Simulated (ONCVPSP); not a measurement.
Before and after: ONCV potential for Po

Po (Z = 84), optimised norm-conserving Vanderbilt (ONCV), made with ONCVPSP 4.0.1 (PBE, scalar-relativistic). Core [Kr] 4d10 4f14, reference 5s2 5p6 5d10 6s2 6p4. Waves: 5s+6s: rc 1.30 bohr, ncon 3, nbas 6, qcut 8.4 1/bohr, 2 projectors; 5p+6p: rc 1.65 bohr, ncon 4, nbas 8, qcut 10.4 1/bohr, 2 projectors; 5d: rc 1.90 bohr, ncon 4, nbas 8, qcut 7.2 1/bohr, 2 projectors, debl 3.3 Ha; f scattering state at 0.11 Ha: rc 1.90 bohr, ncon 3, nbas 7, qcut 6.8 1/bohr, 3 projectors, debl 1.7 Ha. Local part: polynomial inside 0.85 bohr (lpopt 5, dvloc0 0 Ha). Core correction: polynomial model core, fcfact 0.15.

All-electron outer shells of the reference configuration (PBE, scalar-relativistic, ld1.x):

```tsv
shell	level (eV)	outermost node (bohr)	outermost maximum (bohr)
4d	-458.93	0.18	0.38
4f	-173.13	–	0.34
5s	-171.91	0.43	0.76
5p	-106.19	0.47	0.83
5d	-33.23	0.50	0.99
6s	-16.91	0.96	1.79
6p	-5.62	1.11	2.30
```

Change: d: qcut 4.5.

Cutoffs: the cutoffs (Ha) at which the residual kinetic energy of the hardest occupied pseudo-wave falls to 1 and 0.1 mHa per electron; they do not see the model core or the augmentation charge, which bear on the density cutoff. Errors are all-electron minus pseudo energies relative to the spin-unpolarised reference configuration.

Question: Predict the effect on cutoff, ghosts and configuration errors.

Answer: The potential gets harder (30 Ha and 36 Ha → 67 Ha and 87 Ha); both files keep a bound ghost (s); of the 4 tests that both files solve, the error grows in 2 and shrinks in 0 by more than 15 % and 0.3 meV (median size 8.9 → 10.3 meV).

```tsv
quantity	base	changed
cutoff, loose	30 Ha	67 Ha
cutoff, tight	36 Ha	87 Ha
loose cutoff by channel	s 30 Ha, p 20 Ha, d 22 Ha	s 30 Ha, p 20 Ha, d 67 Ha
bound ghosts	s	s
GHOST(+) flags under 300 eV	p at 225.8 eV, d at 262.5 eV	p at 225.8 eV
error for 5s2 5p6 5d10 6s2 6p3, meV [ΔE 9.21 eV]	-4.3	-4.6
error for 5s2 5p6 5d10 6s2 6p2, meV [ΔE 26.21 eV]	-13	-16
error for 5s2 5p6 5d10 6s2 6p1, meV [ΔE 51.71 eV]	-30	-41
error for 5s2 5p6 5d10 6s2 6p3.5, meV [ΔE 3.69 eV]	-1.7	-1.7
s: phases at 1.32 bohr within 0.05 rad from the reference energy up to (Ha; the scan ends near 5)	to the end of the scan	to the end of the scan
p: phases at 1.68 bohr within 0.05 rad from the reference energy up to (Ha; the scan ends near 5)	to the end of the scan	to the end of the scan
d: phases at 1.93 bohr within 0.05 rad from the reference energy up to (Ha; the scan ends near 5)	to the end of the scan	to the end of the scan
f: phases at 1.93 bohr within 0.05 rad from the reference energy up to (Ha; the scan ends near 5)	to the end of the scan	to the end of the scan
rms error of d²Exc/dni dnj with the model core, mHa	1.07	1.74
```

 A true bound ghost makes a file unfit for plane-wave use even where its test errors are small: the radial tests pick states by their node count and pass the ghost by.

The phases are scanned on a grid, which can step over a narrow ghost, so a range of agreement may be shorter than given.

Timing: two timed runs behind this took 5.6 s of wall time each, on one thread (processor not recorded).
